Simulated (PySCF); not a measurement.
C7H10N: g tensor and hyperfine couplings

Species: C₇H₁₀N (doublet state).
Cartesian coordinates in Å at the GFN2-xTB level; atoms count from 1:
```xyz
18
C7H10N angstrom
C      2.6851   -0.2546    0.0234
N      1.3110   -0.6022   -0.2579
C      0.4227    0.4750   -0.5215
C     -0.5467    1.0074    0.5266
C     -1.6445    1.2286   -0.4559
C     -0.8909    0.1875   -1.3179
C     -1.5794   -0.9357   -0.5282
C     -1.7670    0.1122    0.5576
H      3.2647   -1.1708    0.1255
H      3.0850    0.3188   -0.8128
H      2.8010    0.3405    0.9388
H      0.9428   -1.2220    0.4534
H      0.9740    1.2845   -1.0043
H     -2.2746    2.0552   -0.7110
H     -0.8402    0.1801   -2.4029
H     -0.9897   -1.8279   -0.3144
H     -2.5284   -1.2306   -0.9760
H     -2.4339    0.0603    1.4012
```

The hyperfine couplings belong to this conformer and change with its torsions.

As a line formula: `CN[C@@H]1[C]2[C@H]3[C@@H]1C[C@@H]23` [radical].

Method: UKS B3LYP, pcH-1 on C H N, non-relativistic, mean-field spin-orbit, GIAO (PySCF 2.14.0). One conformer (not necessarily the lowest) at the GFN2-xTB geometry, without solvent, vibrations or thermal averaging. The geometry wasn't refined by DFT: couplings that depend on bond lengths, twists or pyramidal angles can differ widely from those at the functional's own minimum. The SCF solution wasn't tested for stability.

| Quantity | Value |
| --- | --- |
| g1, g2, g3 | 2.00219, 2.00312, 2.00347 |
| g_iso | 2.00293 |
| Form of g | rhombic: the two nearest values differ by 27 % of g3 − g1 |
| ⟨S²⟩ | 0.7529 (exact 0.7500) |
| α and β electrons | 30, 29 |
| HOMO–LUMO gap, α and β orbitals | 6.88, 3.83 eV |
| Basis functions | 300 |

Hyperfine couplings atom by atom, in G; T1 to T3 are the principal values of the dipolar part (MHz turned into gauss with g_iso; 10 G = 1 mT):

```csv
atom,isotope,a_iso,T1,T2,T3,Mulliken spin population
C1,13C,0.0,-0.2,0.0,0.2,0.00
N2,14N,1.3,-0.4,-0.3,0.7,0.02
C3,13C,-1.5,-3.6,-2.8,6.5,0.02
C4,13C,126.9,-23.3,-22.1,45.4,0.83
C5,13C,-3.8,-2.3,-1.1,3.4,0.00
C6,13C,28.5,-2.7,-2.1,4.8,0.06
C7,13C,-0.8,-0.9,-0.3,1.2,0.02
C8,13C,7.0,-1.7,-0.6,2.4,0.00
H9,1H,0.0,-0.4,-0.3,0.7,0.00
H10,1H,0.6,-0.4,-0.4,0.8,0.00
H11,1H,1.9,-0.7,-0.5,1.2,0.00
H12,1H,-0.3,-1.2,-0.5,1.6,0.00
H13,1H,4.0,-2.4,-1.6,4.0,0.00
H14,1H,8.6,-1.8,-1.5,3.3,0.01
H15,1H,14.4,-1.7,-0.5,2.2,0.02
H16,1H,1.6,-0.8,-0.7,1.5,0.00
H17,1H,0.4,-0.9,-0.3,1.3,0.00
H18,1H,7.9,-2.1,-1.4,3.5,0.01
```

Largest spin populations (Mulliken): C4 (+0.83) and C6 (+0.06). No atom but C4 exceeds +0.15. The angles at C4 add up to 263.0°, so it is pyramidal.

Under fast tumbling the dipolar parts average out, and these isotropic splittings remain (the largest six): 1 × 1H (H15, I = 1/2, 2 lines) with 1.44 mT, 1 × 1H (H14, I = 1/2, 2 lines) with 0.86 mT, 1 × 1H (H18, I = 1/2, 2 lines) with 0.79 mT, 1 × 1H (H13, I = 1/2, 2 lines) with 0.40 mT, 1 × 1H (H16, I = 1/2, 2 lines) with 0.16 mT and 1 × 14N (N2, I = 1, 3 lines) with 0.13 mT.

Means are taken over nuclei equivalent by connectivity, which assumes that they swap fast. The three 1H nuclei of mean +2.3 MHz run from -0.1 to 5.3 MHz in the frozen geometry.

The 13C coupling of C4 (355.8 MHz) shows only in satellite lines or after enrichment, since that isotope makes up about 1.07 % of natural carbon.

Examples of negative spin density at the nucleus (bohr⁻³): C5 (-0.0094), C3 (-0.0037) and C7 (-0.0021).

Time and hardware: the PySCF run behind this (18 atoms in its input) took 1.7 min on one thread of Arm Neoverse V1, with a peak memory of 0.97 GiB. The host was shared with other jobs, which can slow a run.
